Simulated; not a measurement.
The gradient vanishes at this geometry of [W(O)2Cl2]+.

```xyz
5

W      0.0262    -0.0055     0.0089
O      1.4199    -0.5848    -0.8797
O      0.7203     0.1386     1.6105
Cl    -0.5889     1.9868    -0.7425
Cl    -1.5776    -1.5351     0.0027
```
Charge +1, spin multiplicity 2.

**Question.** Is this stationary point a minimum or a saddle point for PBE/def2-TZVP with def2 ECPs, unrestricted? Give the evidence from the Hessian.

**Answer.** Minimum. Modes (cm⁻¹): 117, 142, 191, 210, 232, 414 (the lowest ones). At this point <S²> = 0.77. Spin–orbit coupling is left out, which matters for heavy atoms. The multiplicity was held at 2; other spin states were not compared, and one may lie lower.
